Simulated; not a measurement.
Values are calculated unless marked as measured or tabulated.
Lu2+, configuration [Xe] 4f14 7s1 (not the ground configuration). Code: a radial shooting solver on a logarithmic mesh with Libxc functionals. Model: scalar-relativistic Kohn-Sham, RPBE, spin-polarised, spherical densities, finite nucleus; open shells are filled with parallel spins first (spin-orbit coupling, left out, can overturn this in heavy ions); Fermi nuclear charge, rms radius 5.37 fm.

Radial electron density D(r) = 4 pi r^2 rho(r):

```
   r/bohr * D(r) (the largest magnitude, 128, reaches the edge; | marks zero)
 0.004179 |                   *
 0.004904 |                       *
 0.005754 |                           *
 0.006753 |                               *
 0.007925 |                                  *
   0.0093 |                                     *
  0.01091 |                                        *
  0.01291 |                                        *
  0.01515 |                                        *
  0.01778 |                                      *
  0.02086 |                                     *
  0.02448 |                                    *
  0.02873 |                                    *
  0.03372 |                                       *
  0.03988 |                                             *
   0.0468 |                                                  *
  0.05493 |                                                      *
  0.06446 |                                                      *
  0.07564 |                                                  *
  0.08876 |                                             *
   0.1042 |                                         *
   0.1232 |                                           *
   0.1446 |                                               *
   0.1697 |                                                 *
   0.1991 |                                             *
   0.2337 |                                   *
   0.2742 |                          *
   0.3218 |                       *
   0.3807 |                          *
   0.4467 |                            *
   0.5243 |                          *
   0.6152 |                    *
    0.722 |             *
   0.8472 |         *
   0.9942 |      *
    1.176 |     *
     1.38 |   *
     1.62 |  *
    1.901 |*
     2.23 |*
    2.618 *
    3.072 *
    3.634 *
    4.264 *
    5.004 *
    5.872 *
    6.891 *
    8.087 *
     9.49 *
    11.23 *
    13.17 *
```

D(r) has 5 maxima, at r = 0.0131, 0.0595, 0.166, 0.447, 5.92 bohr, and minima at 0.0253, 0.108, 0.314, 3.69 bohr, inside which lie 1.91, 11.06, 29.68, 68.11 electrons.

Timing: the calculation behind this took 0.45 s of wall time on one thread of Arm Neoverse V2. The host was shared with other jobs, which can slow a run.
